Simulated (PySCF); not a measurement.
Calculation: PBE-D3(BJ)/def2-TZVP // B3LYP-D3(BJ)/def2-TZVP run with PySCF. Isolated molecules, 0 K electronic values unless said otherwise. One relaxed conformer stands for a flexible species; it need not be the lowest. Excitations are Tamm–Dancoff values on a coarser integration grid. The basis has no diffuse functions, so Rydberg states are missing or too high.

Reference species (SMILES): `C1=CSC[CH+]1` (charge +1, multiplicity 1).

```json
{
 "S1–T1 gap (TDA)": "2.24 eV",
 "S1 excitation (TDA)": "4.92 eV",
 "hole reorganisation energy (four-point)": "0.253 eV",
 "S1 oscillator strength": "0.178"
}
```

Changed species: `C1C=CS[CH+]1` (not the most basic site) (proton added at C1; the reference has proton added at C3).

**Question.** What does the change do to the S1–T1 gap (TDA), S1 excitation (TDA), hole reorganisation energy (four-point) and S1 oscillator strength?

**Answer.** the S1–T1 gap (TDA) falls by 0.63 eV, to 1.61 eV; the S1 excitation (TDA) falls by 0.76 eV, to 4.16 eV; the hole reorganisation energy (four-point) rises by 0.200 eV, to 0.453 eV; the S1 oscillator strength drops by 0.115, to 0.063.
